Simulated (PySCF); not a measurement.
C4H4OSe, SMILES [SeH]c1ccoc1. Atoms are numbered in the order given.

```xyz
10

Se     1.5246     0.1079    -0.4259
C     -0.3066    -0.0005     0.1061
C     -1.2853     1.0554     0.1750
C     -2.4666     0.4472     0.5204
O     -2.2909    -0.9012     0.6564
C     -0.9795    -1.1655     0.4078
H      1.9869     0.7969     0.8108
H     -1.1170     2.1208    -0.0141
H     -3.4828     0.8148     0.6965
H     -0.6658    -2.2116     0.4791
```
Charge 0, spin multiplicity 1.

Geometry: PBE-D3(BJ)/def2-SVP. Other conformers were not sampled.

Computed with PySCF with M06-2X/def2-TZVP.

Atomic charges (e):

| atom | IAO | meta-Löwdin |
|---|---|---|
| Se1 | 0.07 | (withheld) |
| C2 | -0.22 | -0.18 |
| C3 | -0.22 | (withheld) |
| C4 | 0.02 | (withheld) |
| O5 | -0.25 | -0.24 |
| C6 | 0.03 | (withheld) |
| H7 | 0.04 | 0.06 |
| H8 | 0.17 | (withheld) |
| H9 | 0.17 | 0.14 |
| H10 | 0.18 | 0.15 |

Question: Complete the blanks. (The exact figures need the calculation; the answer reports its results.)

Answer: 
- Se1, meta-Löwdin: 0.03
- C3, meta-Löwdin: -0.19
- C4, meta-Löwdin: 0.05
- C6, meta-Löwdin: 0.05
- H8, meta-Löwdin: 0.14

Question: Give the Mayer and Wiberg (Löwdin basis) orders of the bonds. (Estimate from the structure and the level; the computed values follow.)

Answer: 
```
bond    Mayer  Wiberg
------  -----  ------
Se1–C2   1.06    1.46
C2–C3    1.20    1.37
C3–C4    1.70    1.82
C4–O5    1.08    1.54
C2–C6    1.62    1.75
O5–C6    1.09    1.56
Se1–H7   0.96    1.01
C3–H8    0.94    0.85
C4–H9    0.95    0.88
C6–H10   0.94    0.87
```
